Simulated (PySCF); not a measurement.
**Static response to an electric field**

Species: cyclo-(H2SiCH2)2, C2H8Si2.
Structure used (PBE0-D3(BJ)/def2-SVP), in Å, numbered top down from 1:
```
atom  x, y, z in Å
Si1    0.7177   -0.5286    0.9929
H2     1.9432    0.0865    1.5909
H3     0.4366   -1.8182    1.6980
C4     0.7785   -0.6870   -0.9061
Si5   -0.6808    0.5367   -0.9855
H6    -1.9117   -0.0181   -1.6306
H7    -0.3375    1.8358   -1.6435
C8    -0.7776    0.6516    0.9152
H9     0.5491   -1.6959   -1.2825
H10    1.7089   -0.3477   -1.3855
H11   -0.6092    1.6557    1.3328
H12   -1.7019    0.2466    1.3549
```

Level: CAM-B3LYP/def2-SVPD (PySCF), static field, nuclei fixed, core orbitals frozen in the response. The polarisability tensor in these axes (au):

```
x   74.58 -6.22  6.43
y   -6.22 71.55 -4.64
z    6.43 -4.64 81.34
```

Give the principal values, the mean and the anisotropy Δα = √{½[(α1 − α2)² + (α2 − α3)² + (α1 − α3)²]}.

Principal values 66.65, 72.44 and 88.38 au; mean 75.82 au = 11.24 Å³ = 12.50 × 10⁻⁴⁰ C²·m²/J; Δα = 19.50 au (26 % of the mean).

What is the dipole moment?

0.04 D at this geometry.

What molar refraction does this α imply?

Lorentz–Lorenz: R = (4π/3)N_A α = 2.5225 cm³/(mol·Å³) × 11.24 Å³ = 28.3 cm³/mol, in the limit of long wavelengths.

Form Σ f/ω² (atomic units) for the 10 lowest TDDFT singlets, given as eV and f, and set it beside the mean polarisability, which is this sum over all singlets: 6.51, 0.0000; 6.97, 0.0014; 6.99, 0.0007; 7.59, 0.0000; 7.79, 0.0000; 7.81, 0.1934; 7.84, 0.0000; 7.89, 0.0000; 7.96, 0.0013; 8.01, 0.0214.

They add up to 2.64 au, 3.5 % of the 75.82 au; the largest single term is 2.35 au, from the state at 7.81 eV. Terms in order: 0.00, 0.02, 0.01, 0.00, 0.00, 2.35, 0.00, 0.00, 0.01, 0.25 au. Higher excitations give the rest. The strengths listed sum to 0.218.

Give the eigenvalues of the traceless quadrupole moment Θ = ½Σq(3rr − r²1), origin at the centre of nuclear charge.

-3.35, 1.00, 2.35 D·Å. The electronic extent ⟨r²⟩ about the same centre is 511 bohr², a root-mean-square distance of 1.73 Å for the 48 electrons.

Geometry: PBE0-D3(BJ)/def2-SVP, one conformer, isolated molecule.

Time and hardware: the TDDFT CAM-B3LYP/def2-SVPD run behind this (12 atoms in its input) took 8.3 s (wall time) on one thread of AMD EPYC 9R45, with a peak memory of 0.73 GiB. The host was shared with other jobs.
